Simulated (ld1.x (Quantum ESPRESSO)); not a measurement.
**curium: variants of one TM potential**

Base potential:

ld1.x (Quantum ESPRESSO) 7.5 input, shortened:

```
&input
   title='Cm', zed=96., rel=2, dft='PBE', iswitch=3,
   config='[Rn] 5f7 6d1 7s0 7p0', rel_dist='average'
 /
 &inputp
   pseudotype=2, tm=.true., lloc=-1, rcloc=2.00,
   nlcc=.false.
 /
4
7S  1  0   0.00   0.00  2.90  2.90  0.0
7P  2  1   0.00   0.00  4.20  4.20  0.0
6D  3  2   1.00   0.00  3.80  3.80  0.0
5F  4  3   7.00   0.00  1.25  1.25  0.0
 &test
   configts(1)='5f7 6d1 7s0 7p0'
 /
```

Open shells are filled in proportion to 2j + 1 (rel_dist='average').

Cutoffs, loose and tight: the cutoffs (Ry, on a coarse ladder) from which the occupation-weighted sum of valence levels, in a spherical-Bessel basis at the reference potential, stays within 10 and 1 mRy of its value at 400 Ry. They do not see the model core or the augmentation charge, which bear on the density cutoff. Test errors are all-electron minus pseudo excitation energies from the reference, over the configurations 5f7 6d1 7s2 7p0; 5f7 6d1 7s1 7p0; 5f7 6d0 7s0 7p0; 5f8 6d1 7s0 7p0; 5f7 6d1.5 7s1.5 7p0; 5f8 6d0 7s1 7p0; 5f6 6d1 7s2 7p0. A dash means not determined; rows that change the core or the reference have their own tests. The largest error is taken over the tests solved by every variant that gives reliable tests at all: 5f7 6d1 7s1 7p0; 5f7 6d1 7s2 7p0; 5f7 6d1.5 7s1.5 7p0; 5f8 6d1 7s0 7p0.

A true bound ghost makes a file unfit for plane-wave use even where its test errors are small: the radial tests pick states by their node count and pass the ghost by.

| change | outcome | cutoff, loose | cutoff, tight | bound ghosts | largest test error (meV) |
| --- | --- | --- | --- | --- | --- |
| base | generated | 160 Ry | 180 Ry | s, p3/2, p1/2 | +403 |
| local potential the p channel | generated | 160 Ry | 180 Ry | none | -994 |
| all radii scaled by about 1.15 (s 3.34, p 4.82, d 4.36, f 1.44 bohr); local potential all-electron potential smoothed inside 2.30 bohr (lloc = -1) | generated | 140 Ry | 160 Ry | s, p3/2, p1/2 | -452 |
| wave 7p (bound): rc 4.20 bohr becomes 7p (bound): rc 5.72 bohr | generated | 160 Ry | 180 Ry | s, p3/2, p1/2 | +403 |
| local potential all-electron potential smoothed inside 3.50 bohr (lloc = -1) | generated | 160 Ry | 180 Ry | none | -939 |
| wave 6d (bound): rc 3.80 bohr becomes 6d (bound): rc 3.56 bohr | generated | 160 Ry | 180 Ry | s, p3/2, p1/2 | +407 |
| functional BP86 | generated | 160 Ry | 180 Ry | s, p3/2, p1/2 | -416 |

Cost: 7 timed runs behind this needed 3.6 to 5.2 s of wall time each (median 3.7 s), on one thread (processor not recorded).
